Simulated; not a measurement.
Input:

Input:
```yaml
crystal:
  periodic: [false, false, false]
  atoms:
    - {symbol: Ge, position_ang: [0.00178174, -0.00229427, 0.34278814]}
    - {symbol: F, position_ang: [0.71184924, 1.29400621, -0.60448421]}
    - {symbol: F, position_ang: [-0.71818432, -1.28584881, -0.61431806]}
basis:
  gaussian:
    orbitals: 6-31G*
magnetization: {spin_polarized: true, initial_magnetization: 2}
correlation: {method: ccsd_t, electrons: outside_noble_gas}
```

Q: What final total energy does it print?

A: -2274.34409 Eh (CCSD(T)/6-31G*).

This is an excited triplet: at this geometry the singlet lies 3.30 eV lower at RI-MP2/CBS(aug-cc-pVTZ,aug-cc-pVQZ)+[CCSD(T)-MP2]/aug-cc-pVTZ.
